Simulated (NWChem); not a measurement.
```
                SMILES    formula       geometry optimised at
-  -------------------  ---------  --------------------------
A    [OH][In]([F])[Br]    InHOBrF         PBE-D3(BJ)/def2-SVP
B           C=C=CB(F)F    C3H3BF2         PBE-D3(BJ)/def2-SVP
C   [SiH3][O][AlH][Cl]  AlSiH4OCl  B3LYP/6-31G* (spherical d)
D  [NH]=[Ti]([NH2])[F]    TiN2H3F               PBE0/def2-SVP
```

Rank by dipole moment, lowest first, as NWChem gives it at BLYP/def2-SVP; def2 core potentials past Kr. Flexible species stand in one conformer each, which need not be the lowest.

C (0.82 D), A (1.10 D), D (1.65 D), B (2.01 D)
